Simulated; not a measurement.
Kinetic energies: the exact non-interacting value of the Kohn-Sham orbitals and orbital-free approximations, as 100 (|E| - |E exact|)/|E exact|, negative where the magnitude is too small. Species: La10+ [Kr] 4d10 5s1; N3+ [He] 2s2; Sr [Kr] 5s2; Ge2+ [Ar] 3d10 4s2; Ra [Rn] 7s2. All-electron calculation, non-relativistic Kohn-Sham, exchange-only PBE, spin-polarised, spherical densities, point nucleus. Program: a radial shooting solver on a logarithmic mesh with Libxc functionals. Every spin shell is full or empty, so the densities are truly spherical. Functionals are evaluated on that one density, not self-consistently.

functional,La10+,N3+,Sr,Ge2+,Ra
exact (hartree),8195.59,51.0319,3131.10,2074.34,23092.7
Thomas-Fermi,-5.14,-10.60,-5.76,-6.18,-4.46
TF + vW,+34.86,+79.28,+39.76,+42.13,+29.82
TF + vW/9,-0.69,-0.61,-0.70,-0.81,-0.65
TF + vW/5,+2.86,+7.38,+3.34,+3.48,+2.39
APBEK,+0.09,-0.56,+0.13,+0.04,+0.06
revAPBEK,+0.26,+0.22,+0.34,+0.27,+0.19
Perdew 92,-0.68,-0.59,-0.69,-0.80,-0.64
Thakkar,-0.64,-0.39,-0.48,-0.52,-0.79
Pearson,-0.92,-4.71,-1.02,-1.21,-0.79
DePristo-Kress,-0.13,-1.94,-0.07,-0.14,-0.19
Ernzerhof,-0.43,+1.34,-0.38,-0.44,-0.45

Time and hardware: 5 timed runs behind this took 0.13 to 0.43 s of wall time each (median 0.3 s), on one thread (processor not recorded).
